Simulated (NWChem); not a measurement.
System meant: C2H2F2O2; SMILES FC1(F)OCO1

NWChem input:

```
start job
memory heap 200 mb stack 900 mb global 1100 mb
geometry units angstroms noautoz
  F      0.000000    -1.074695    -1.162462
  C      0.000000     0.000000    -0.362398
  F      0.000000     1.074695    -1.162462
  O     -1.027527     0.000000     0.574178
  C      0.000000     0.000000     1.578300
  O      1.027527     0.000000     0.574178
  H      0.000000    -0.910591     2.184538
  H      0.000000     0.910591     2.184538
end
basis spherical
  F library def2-svp
  C library def2-svp
  O library def2-svp
  H library def2-svp
end
dft
  xc b3lyp
  iterations 4
  mulliken
end
task dft energy
```

End of the output:

```
    Atom       Charge   Shell Charges
 -----------   ------   -------------------------------------------------------
    1 F    9     9.06   1.98  1.02  0.74  3.22  2.09  0.01
    2 C    6     5.84   1.96  0.59  0.27  1.68  0.92  0.43
    3 F    9     9.06   1.98  1.02  0.74  3.22  2.09  0.01
    4 O    8     8.16   1.97  0.94  0.61  2.74  1.87  0.03
    5 C    6     5.77   1.96  0.60  0.30  1.78  0.95  0.18
    6 O    8     8.16   1.97  0.94  0.61  2.74  1.87  0.03
    7 H    1     0.98   0.66  0.26  0.07
    8 H    1     0.98   0.66  0.26  0.07

 center of mass
 --------------
 x =   0.00000000 y =   0.00000000 z =  -0.13113471

 moments of inertia (a.u.)
 ------------------
         528.707930502104           0.000000000000           0.000000000000
           0.000000000000         486.636363732127           0.000000000000
           0.000000000000           0.000000000000         283.298585016007

     Multipole analysis of the density
     ---------------------------------

     L   x y z        total         alpha         beta         nuclear
     -   - - -        -----         -----         ----         -------
     0   0 0 0     -0.000000    -24.000000    -24.000000     48.000000

     1   1 0 0     -0.000000     -0.000000     -0.000000      0.000000
     1   0 1 0      0.000000      0.000000      0.000000      0.000000
     1   0 0 1      0.986222      0.493111      0.493111      0.000000

     2   2 0 0    -26.204061    -43.265004    -43.265004     60.325946
     2   1 1 0     -0.000000     -0.000000     -0.000000      0.000000
     2   1 0 1      0.000000      0.000000      0.000000      0.000000
     2   0 2 0    -24.057415    -52.109976    -52.109976     80.162538
     2   0 1 1      0.000000      0.000000      0.000000      0.000000
     2   0 0 2    -20.301805   -108.135709   -108.135709    195.969614

 ------------------------------------------------------------------------
 dft energy failed                                                                                  0
 ------------------------------------------------------------------------
 ------------------------------------------------------------------------
  current input line :
    24: task dft energy
 ------------------------------------------------------------------------
 ------------------------------------------------------------------------
 This type of error is most commonly associated with calculations not reaching convergence criteria
 ------------------------------------------------------------------------
 For more information see the NWChem manual at https://nwchemgit.github.io

0:dft energy failed:Received an Error in Communication
```

Q: Can this run be used? If not, why, and what is the fix?

A: Convergence was not reached. Cause: the SCF was allowed too few iterations. This input runs:
```
start job
memory heap 200 mb stack 900 mb global 1100 mb
geometry units angstroms noautoz
  F      0.000000    -1.074695    -1.162462
  C      0.000000     0.000000    -0.362398
  F      0.000000     1.074695    -1.162462
  O     -1.027527     0.000000     0.574178
  C      0.000000     0.000000     1.578300
  O      1.027527     0.000000     0.574178
  H      0.000000    -0.910591     2.184538
  H      0.000000     0.910591     2.184538
end
basis spherical
  * library def2-svp
end
dft
  xc b3lyp
  iterations 150
  mulliken
end
task dft energy
```
It converges to -427.19185 Ha (B3LYP/def2-SVP).
